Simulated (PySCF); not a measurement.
Computed shifts of a molecule C₄H₇FO, PBE/pcSseg-1 (PySCF), GIAO, gas phase, equivalent atoms averaged, in ppm (number of nuclei): ¹³C: 128.9 (1), 69.6 (1), 38.2 (1), 29.1 (1). ¹⁹F: -113.8 (1). ¹H: 5.00 (1), 4.65 (1), 2.92 (2), 1.73 (3). References: ¹³C against TMS (σ = 182.0 ppm); ¹⁹F against CFCl3 (σ = 133.6 ppm); ¹⁷O against H2O (σ = 334.3 ppm); ¹H against TMS (σ = 31.49 ppm), references at their B3LYP-D3(BJ)/def2-TZVP geometries, non-relativistic. The structure is a stationary point at r2SCAN-D4/def2-SVP. Other conformers were not sampled.

Task: Identify the compound among the candidates.
A) C[C@@]1(F)CCO1
B) CCO/C=C\F
C) COC/C=C\F
D) C=C[C@@H](F)CO

Result: A, C[C@@]1(F)CCO1
